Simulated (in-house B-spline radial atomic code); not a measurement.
**Response and correlation of Ra III (Ra2+)**

Closed shell [Xe] 4f14 5d10 6s2 6p6. Computed with an all-electron radial atomic-structure program (B-spline basis): Dirac-Hartree-Fock, relativistic RPA (time-dependent Dirac-Hartree-Fock) for the response and second-order many-body perturbation theory for correlation, no-pair Dirac-Coulomb Hamiltonian, finite nucleus, speed of light scaled by 100 (non-relativistic limit).

Command:
```bash
python run_mb.py task.json out
```
Settings (nuclear radius in fm, box in bohr, cutoff in hartree):
```
basis_form          2
Z                   88
core_configuration  [Xe] 4f14 5d10 6s2 6p6
rms_radius          5.7211
mass_number         226
speed_of_light      13703.59991
box_radius          18.686
lmax                7
intervals           63
virtual_cutoff      193600.0
```

Cost of the run: 33 s on 1 thread of Arm Neoverse V1 (shared host).

| multipole (bohr³, bohr⁵, bohr⁷) | uncoupled | coupled RPA |
| --- | --- | --- |
| dipole | 16.48 | 14.604 |
| quadrupole | 67.323 | ? |
| octupole | 619.54 | 852.49 |

Question: What is the coupled quadrupole polarisability?

Answer: 81.715 atomic units, +21 % against the uncoupled value.

Question: Which subshells carry the dipole polarisability?

Answer: 6p3/2 65.0 %, 6p1/2 32.5 %, 5d5/2 1.0 %.

Question: What does the dipole shielding factor come to?

Answer: The dipole shielding factor is 0.977, against the exact N/Z = 86/88 = 0.977 of the non-relativistic theorem.

Dipole polarisability at imaginary frequency:

| u (Eh) | α(iu) (bohr³) |
| --- | --- |
| 0 | 14.6 |
| 0.26 | 13.08 |
| 0.779 | 7.449 |
| 1.56 | 3.469 |
| 2.6 | 1.795 |
| 5.2 | 0.6804 |
| 10.4 | 0.2336 |
| 26 | 0.05576 |

Question: What dispersion coefficients follow for two such ions (the dispersion part alone)?

Answer: C6 = (3/π)∫α(iu)²du = 132.5 hartree·bohr⁶ and C8 = 3891 hartree·bohr⁸.

Lowest J = 1 odd-parity excitations:

| energy (eV) | oscillator strength | leading channel | weight |
| --- | --- | --- | --- |
| 14.373 | 1.22e-09 | 6p3/2 → d3/2 | 0.527 |
| 16.408 | 1.68e-08 | 6p1/2 → d3/2 | 0.5 |
| 17.815 | 1.84e-07 | 6p1/2 → s1/2 | 0.655 |
| 18.235 | 0.808 | 6p3/2 → s1/2 | 0.663 |
| 19.277 | 4.96 | 6p3/2 → d5/2 | 0.59 |
| 24.437 | 5.99e-09 | 6p3/2 → d3/2 | 0.525 |
| 24.892 | 7.72e-07 | 6p1/2 → s1/2 | 0.656 |
| 24.921 | 2.61e-07 | 6p1/2 → d3/2 | 0.5 |

Second-order correlation energy by the highest angular momentum of the excited pair (hartree): s -0.02352, p -0.2408, d -0.8572, f -1.898, g -1.586, h -0.5817, i -0.27, k -0.1365.

Question: What is the second-order correlation energy at the partial-wave limit?

Answer: The listed waves sum to -5.5941 hartree; extrapolating the increments as (l + 1/2)⁻⁴ gives -5.873 hartree, -1.86 eV per electron.
